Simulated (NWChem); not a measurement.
|  | SMILES | formula | geometry optimised at |
|---|---|---|---|
| A | ClCC=C=C | C4H5Cl | B3LYP/6-31G* (spherical d) |
| B | N#C/C=C/F | C3H2FN | PBE0/def2-SVP |
| C | [F][Ba][SH] | BaHSF | PBE0/def2-SVP |
| D | F[SiH2]S[SiH2]Cl | Si2H4SClF | PBE0/def2-SVP |

Q: Rank by dipole moment, lowest first, as NWChem gives it at SCAN/def2-SVP; def2 core potentials past Kr. Flexible species stand in one conformer each, which need not be the lowest.

A: D (0.20 D), A (2.21 D), B (2.94 D), C (8.38 D)
